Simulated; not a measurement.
Ionisation ladder of astatine, from At to At12+. Each ion is in the ground configuration listed by NIST, and IE = E(next ion) - E(this ion). Method: non-relativistic Kohn-Sham, LDA (Slater exchange, Perdew-Wang correlation), spin-unpolarised, spherical densities, point nucleus; relativity is left out, which matters for an element this heavy; computed with a radial shooting solver on a logarithmic mesh with Libxc functionals.

\begin{tabular}{lrrrrrrrr}
species & configuration & E (hartree) & IE, Delta-SCF (eV) & -e(HOMO) (eV) & HOMO & IE, NIST (eV) & kind & error (eV) \\ \hline
At & [Hg] 6p5 & -21261.5200 & 10.722 & 6.951 & 6p & 9.318 & exp. & +1.404 \\
At+ & [Hg] 6p4 & -21261.1260 & 18.807 & 14.638 & 6p & 17.88 & semi-emp. & +0.927 \\
At2+ & [Hg] 6p3 & -21260.4349 & 27.568 & 23.087 & 6p & 26.58 & semi-emp. & +0.988 \\
At3+ & [Hg] 6p2 & -21259.4218 & 36.875 & 32.140 & 6p & 39.650 & semi-emp. & -2.775 \\
At4+ & [Hg] 6p1 & -21258.0666 & 46.618 & 41.683 & 6p & 50.390 & semi-emp. & -3.772 \\
At5+ & [Hg] & -21256.3535 & 68.070 & 62.416 & 6s & 72 & theory & -3.930 \\
At6+ & [Xe] 4f14 5d10 6s1 & -21253.8520 & 79.472 & 73.760 & 6s & 85 & theory & -5.628 \\
At7+ & [Xe] 4f14 5d10 & -21250.9314 & 135.17 & 125.31 & 5d & 130 & theory & +5.1 \\
At8+ & [Xe] 4f14 5d9 & -21245.9638 & 155.32 & 145.14 & 5d & 149 & theory & +6.3 \\
At9+ & [Xe] 4f14 5d8 & -21240.2561 & 176.05 & 165.59 & 5d & 169 & theory & +7.0 \\
At10+ & [Xe] 4f14 5d7 & -21233.7863 & 197.34 & 186.60 & 5d & 192 & theory & +5.2 \\
At11+ & [Xe] 4f14 5d6 & -21226.5342 & 219.16 & 208.17 & 5d & 212 & theory & +7.2 \\
At12+ & [Xe] 4f14 5d5 & -21218.4801 & 241.49 & 230.24 & 5d & 236 & theory & +5.5 \\
\end{tabular}

Reference values: NIST Atomic Spectra Database (exp. = measured, semi-emp. = semi-empirical, theory = theoretical value adopted there). Errors are taken from the NIST values before rounding. The ionisation energy per charge of the ion left behind rises most, in proportion, at At7+ ([Xe] 4f14 5d10), from 11.353 to 16.897 eV. Against the entries that are not theoretical the mean signed error is +1.9 % and the largest +15.1 %. Relativity is left out here, which matters for elements this heavy. Spin polarisation and multiplet splitting are left out, so open shells lie too high by an amount that depends on their filling.

Beside tabulated values, note that spin-unpolarised runs miss the spin-polarisation part of the exchange energy of open shells.

Run times: 14 timed runs behind this took 0.11 to 3.8 s of wall time each (median 0.11 s), on one thread (processor not recorded).
